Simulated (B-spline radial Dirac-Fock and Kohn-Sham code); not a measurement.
Z = 114 (flerovium), transition energy 1080 keV. Calculated with a B-spline atomic structure program, using a Dirac-Hartree-Slater potential of the neutral atom with a Latter tail (no hole, which puts coefficients of high multipoles low close above an edge), finite nucleus with surface currents. Subshells that would emit electrons below 1 keV are left out, and so is internal pair formation.

Problem. A pure transition shows α(K) = 0.0232, L1/L2 = 1.17 and L1/L3 = 19.8. What is its multipolarity?
A. M3
B. M2
C. E4
D. M4
E. E3
F. E1
G. M1
H. E2

Solution. H. For comparison, α(K), L1/L2, L1/L3 are E1 0.00604, 3.78, 21.2; E3 0.0495, 0.775, 20.2; E4 0.0852, 0.611, 16.6; M1 0.162, 4.05, 669; M2 0.290, 3.80, 99.9; M3 0.390, 3.05, 21.1; M4 0.524, 2.52, 8.52.
